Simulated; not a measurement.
Gas-phase electronic energies from the program, PBE0-D4/def2-TZVP geometries. CBS: MP2 limit from def2 TZ/QZ plus the TZ coupled-cluster correction, frozen cores. def2 core potentials past Kr. For I outer-core shells are correlated without core-valence functions, which leaves a few kJ/mol of doubt a bond. One conformer a species, not always the lowest.

Consider the ligand exchange at the Si–C bond: `[SiH3]/C=C/I` + `B[SiH](O)[SiH3]` → `B[SiH]([SiH3])O[SiH3]` + `C=CI`.

`[SiH3]/C=C/I`:

Cartesian coordinates in Å:
```
Si -1.372 0.063 0.224
C 0.387 0.490 -0.218
C 1.353 -0.410 -0.114
I 3.353 -0.049 -0.578
H -1.420 -1.355 0.663
H -1.859 0.943 1.319
H -2.262 0.253 -0.953
H 0.625 1.492 -0.567
H 1.196 -1.427 0.225
```

`B[SiH](O)[SiH3]`:

Cartesian coordinates in Å:
```
B -0.599 0.523 1.843
Si -0.800 -0.023 -0.054
O -1.427 -1.551 -0.209
Si 1.377 0.118 -0.963
H -0.684 -0.237 2.761
H -0.290 1.656 2.075
H -1.618 0.966 -0.825
H -1.521 -1.897 -1.097
H 2.369 -0.630 -0.144
H 1.384 -0.465 -2.335
H 1.808 1.540 -1.050
```

`B[SiH]([SiH3])O[SiH3]`:

```xyz
14

B    -1.709   -1.812    0.598
Si   -0.842   -0.086    0.135
Si    0.114   -0.409   -2.002
O     0.300    0.407    1.214
Si    1.477    1.512    1.468
H    -1.308   -2.549    1.449
H    -2.639   -2.173   -0.066
H    -1.860    0.996   -0.029
H    -0.966   -0.671   -2.991
H     1.056   -1.561   -2.009
H     0.862    0.809   -2.417
H     2.088    1.242    2.792
H     2.516    1.408    0.408
H     0.911    2.887    1.451
```

`C=CI`:

Z-matrix (Å, degrees):
```
C
C 1 1.320
H 1 1.086 2 119.6
H 1 1.083 2 122.8 3 180.0
I 2 2.078 1 123.7 3 180.0
H 2 1.082 1 123.5 3 0.0
```

| species | SCS-MP2/def2-TZVPP energy (Eh) |
| --- | --- |
| `[SiH3]/C=C/I` | -665.14753 |
| `B[SiH](O)[SiH3]` | -682.16582 |
| `B[SiH]([SiH3])O[SiH3]` | -972.44592 |
| `C=CI` | -374.90659 |

(1) Work out ΔE.

Largest T1 diagnostic among the species: 0.014.

## Answers

(1) ΔE = (-972.44592) + (-374.90659) − (-665.14753) − (-682.16582) = -0.03916 Eh = -102.8 kJ/mol. CCSD(T)/CBS gives -98.8 kJ/mol.

From PBE to PBE0 (25 % exact exchange), in def2-TZVPP and without D4, ΔE moves by −7.3 kJ/mol. In def2-TZVPP, CCSD(T) changes the Hartree–Fock value by +21.0 kJ/mol (the triples alone add +3.8 kJ/mol) and MP2 changes it by +22.1 kJ/mol.

Wall-clock times of runs on species here (6 to 14 atoms): PBE0-D4/def2-TZVPP single point (4 runs), 1.2 to 5.5 s each; PBE0-D4/def2-TZVP relaxation (4 runs), 9.5 s to 1.9 min each; PBE0-D4/def2-TZVP vibrational analysis (2 runs), 34 s to 2.7 min each; CCSD(T)/def2-TZVPP single point (4 runs), 23 s to 11 min each. They ran on 2 to 4 threads of various Arm Neoverse and Intel Xeon processors. The hosts were shared with other jobs. The program was a development build.
